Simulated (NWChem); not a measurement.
```json
[
 {"": "A", "SMILES": "[CH3][Ag]<-[PH3]", "formula": "CH6AgP", "geometry optimised at": "PBE-D3(BJ)/def2-SVP"},
 {"": "B", "SMILES": "[CH](=C)[GaH][Cl]", "formula": "C2H4ClGa", "geometry optimised at": "PBE0/def2-SVP"},
 {"": "C", "SMILES": "CS[SiH2]F", "formula": "CH5FSSi", "geometry optimised at": "B3LYP/6-31G* (spherical d)"},
 {"": "D", "SMILES": "CC(=O)OBCl", "formula": "C2H4BClO2", "geometry optimised at": "PBE0/def2-SVP"}
]
```

**Question.** Rank by dipole moment, lowest first, as NWChem gives it at BLYP/def2-SVP; def2 core potentials past Kr. Flexible species stand in one conformer each, which need not be the lowest.

**Answer.** C (1.58 D), B (2.14 D), D (2.45 D), A (4.89 D)
